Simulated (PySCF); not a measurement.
A series of related molecules.

All values: PBE0/pcSseg-1 (PySCF) at GFN2-xTB geometries, gas phase, one conformer each.

Problem. Rank by HOMO–LUMO gap, highest first.
A. `CC[Si@@H](OC)O[SiH2]C`
B. `C#CC[Si@H](OC)O[SiH2]C`
C. `CO[Si@@H](CC#N)O[SiH2]C`
D. `CO[Si@@H](CF)O[SiH2]C`

Solution. C (8.92 eV), D (8.77 eV), A (8.60 eV), B (8.20 eV).

Problem. Rank by the highest IAO charge on any atom, highest value first.
A. `CC[Si@@H](OC)O[SiH2]C`
B. `CO[Si@@H](CF)O[SiH2]C`
C. `CO[Si@@H](CC#N)O[SiH2]C`

Solution. C (+1.363 e), B (+1.334 e), A (+1.318 e).

Problem. Rank by LUMO energy, highest first.
A. `O([SiH2]C)[Si@H](OC)C`
B. `CO[Si@@H](CC#N)O[SiH2]C`
C. `C#CC[Si@H](OC)O[SiH2]C`

Solution. A (0.94 eV), C (0.79 eV), B (0.53 eV).

All values together:

```
                 SMILES                      change      formula  μ (D)  HOMO (eV)  LUMO (eV)  lowest IAO charge (e)  highest IAO charge (e)  lowest Hirshfeld charge (e)  highest Hirshfeld charge (e)
    CO[Si@H](C)O[SiH2]C                      parent   C3H12O2Si2   1.19      -8.01       0.94             -0.884 (O)             +1.330 (Si)                   -0.305 (O)                   +0.469 (Si)
 C#CC[Si@H](OC)O[SiH2]C  H on C replaced by ethynyl   C5H12O2Si2   0.98      -7.41       0.79             -0.884 (O)             +1.354 (Si)                   -0.302 (O)                   +0.475 (Si)
  CO[Si@@H](CF)O[SiH2]C        H on C replaced by F  C3H11FO2Si2   1.69      -7.99       0.78             -0.883 (O)             +1.334 (Si)                   -0.303 (O)                   +0.463 (Si)
  CC[Si@@H](OC)O[SiH2]C      H on C replaced by CH3   C4H14O2Si2   1.24      -7.81       0.79             -0.883 (O)             +1.318 (Si)                   -0.303 (O)                   +0.464 (Si)
CO[Si@@H](CC#N)O[SiH2]C       H on C replaced by CN  C4H11NO2Si2   3.58      -8.40       0.53             -0.884 (O)             +1.363 (Si)                   -0.302 (O)                   +0.482 (Si)
```

Conformers: `[CH3:1][O:2][Si@H:3]([CH3:4])[O:5][SiH2:6][CH3:7]` with C1–O2–Si3–C4 172°, O2–Si3–O5–Si6 60°, Si3–O5–Si6–C7 -52°; `[CH:1]#[C:2][CH2:3][Si@H:4]([O:5][CH3:6])[O:7][SiH2:8][CH3:9]` with C2–C3–Si4–O5 169°, C3–Si4–O5–C6 -173°, C3–Si4–O7–Si8 -43°, Si4–O7–Si8–C9 -50°; `[CH3:1][O:2][Si@@H:3]([CH2:4][F:5])[O:6][SiH2:7][CH3:8]` with C1–O2–Si3–C4 -171°, O2–Si3–C4–F5 179°, O2–Si3–O6–Si7 -142°, Si3–O6–Si7–C8 35°; `[CH3:1][CH2:2][Si@@H:3]([O:4][CH3:5])[O:6][SiH2:7][CH3:8]` with C1–C2–Si3–O4 -58°, C2–Si3–O4–C5 169°, C2–Si3–O6–Si7 -57°, Si3–O6–Si7–C8 -49°; `[CH3:1][O:2][Si@@H:3]([CH2:4][C:5]#[N:6])[O:7][SiH2:8][CH3:9]` with C1–O2–Si3–C4 -174°, O2–Si3–C4–C5 172°, O2–Si3–O7–Si8 -158°, Si3–O7–Si8–C9 -33°.

Problem. Give the shifts from the parent, `CO[Si@H](C)O[SiH2]C`.

Solution. 
```
                 SMILES  change in μ (D)  change in HOMO (eV)  change in LUMO (eV)
 C#CC[Si@H](OC)O[SiH2]C            -0.21                +0.60                -0.15
  CO[Si@@H](CF)O[SiH2]C            +0.50                +0.02                -0.16
  CC[Si@@H](OC)O[SiH2]C            +0.05                +0.20                -0.15
CO[Si@@H](CC#N)O[SiH2]C            +2.39                -0.39                -0.41
```

Time and hardware: 5 timed runs behind this (PBE0/pcSseg-1 NMR shielding; inputs of 19 to 22 atoms) took 39 to 91 s of wall time each (median 46 s), on one thread of Arm Neoverse V1. The hosts were shared with other jobs, which can slow a run.
